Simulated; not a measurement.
Two structures of CH₈BNO₂, singlet, reached by relaxing down either side of one saddle point (PBE0-D4/def2-TZVP). Energies are electronic, without zero-point energy. Computed with an electronic-structure code (basis: def2-TZVPP and def2-QZVPP); correlated methods freeze the cores. Extrapolation: Hartree–Fock as exp(−7.88 √X), correlation as X^−2.97. First:

B1  (-0.659, 0.746, -0.696)
N2  (-0.591, -0.149, 0.395)
C3  (0.000, -1.459, 0.417)
O4  (-0.092, 0.508, -1.928)
O5  (-1.322, 1.933, -0.510)
H6  (1.749, 0.804, 1.418)
H7  (2.431, 0.844, 1.724)
H8  (-1.094, 0.109, 1.227)
H9  (0.782, -1.541, -0.344)
H10  (0.489, -1.655, 1.375)
H11  (-0.723, -2.264, 0.236)
H12  (0.333, -0.347, -2.008)
H13  (-1.305, 2.471, -1.304)
(Å)

Second:

B1  (0.252, 0.909, -0.455)
N2  (-0.313, -0.131, 0.745)
C3  (0.176, -1.507, 0.655)
O4  (-0.337, 0.416, -1.668)
O5  (-0.269, 2.171, -0.026)
H6  (-0.074, 0.297, 1.634)
H7  (1.470, 0.790, -0.376)
H8  (-1.326, -0.096, 0.664)
H9  (1.263, -1.494, 0.725)
H10  (-0.235, -2.141, 1.441)
H11  (-0.104, -1.901, -0.321)
H12  (0.329, 0.160, -2.303)
H13  (-0.833, 2.526, -0.715)
(Å)

Problem. Which bonds change from the first to the second?

Solution. CH₆BNO₂ ([CH3][NH][B]([OH])[OH]) + H₂ → BH₃O₂ ([OH][BH][OH]) + CH₅N ([CH3][NH2]) (still joined by a long B–N bond); bonds formed: B1–H7, N2–H6; bonds broken: H6–H7; bonds weakened to dative contacts: B1–N2.

Problem. Give the saddle point's structure and its height above each. (To be estimated.)

Solution. The calculation gives: 216.1 kJ/mol above the first and 176.4 kJ/mol above the second (CCSD(T) at an estimated basis limit (MP2 extrapolated from triple and quadruple zeta, plus CCSD(T) − MP2 in triple zeta)).
```tsv
atom	x (Å)	y (Å)	z (Å)
B1	-0.0535	0.8806	-0.3937
N2	-0.2914	-0.1616	0.7537
C3	-0.0667	-1.5723	0.5201
O4	0.2142	0.4572	-1.6954
O5	-0.9159	1.9521	-0.2219
H6	0.7782	0.5697	0.8510
H7	1.2946	1.2392	0.2259
H8	-1.1093	0.0525	1.3091
H9	0.9429	-1.7169	0.1228
H10	-0.1300	-2.1350	1.4530
H11	-0.7725	-1.9967	-0.1995
H12	0.9573	-0.1412	-1.7748
H13	-0.8480	2.5723	-0.9502
```

T1 diagnostic: at most 0.012.

Labels in which every atom is bracketed show which atoms are joined, not bond orders.

For scale, one of the runs: CCSD(T)/def2-TZVPP, 267 basis functions, launched by `dft run in.yaml --threads 8 --pin off --events-out ev --progress --plain --max-ram 19148MiB`. The run took 69 s on 8 CPU threads of a Oxide Virtual Turin-like (shared host), with 7.4 GiB of host memory at its peak.
